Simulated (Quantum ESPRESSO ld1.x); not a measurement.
Species: Po60+. Configuration: [Ar] 3d6. All-electron calculation, Dirac Kohn-Sham, BLYP, spin-unpolarised, spherical densities, point nucleus; open shells are shared between the two j in proportion to 2j + 1. Program: ld1.x of Quantum ESPRESSO 7.5.

Spin-orbit splittings of the eigenvalues, e(l+1/2) - e(l-1/2), with zeta = 2 splitting/(2l+1) and mean radii in bohr:

| shell | occ. | splitting (eV) | zeta (eV) | <r> j=l-1/2 | <r> j=l+1/2 |
|---|---|---|---|---|---|
| 2p | 6 | 2481 | 1654 | 0.05265 | 0.06170 |
| 3p | 6 | 611.5 | 407.6 | 0.1521 | 0.1667 |
| 3d | 6 | 134.2 | 53.70 | 0.1432 | 0.1476 |

The calculation behind this took 1.1 s of wall time on one thread (processor not recorded).
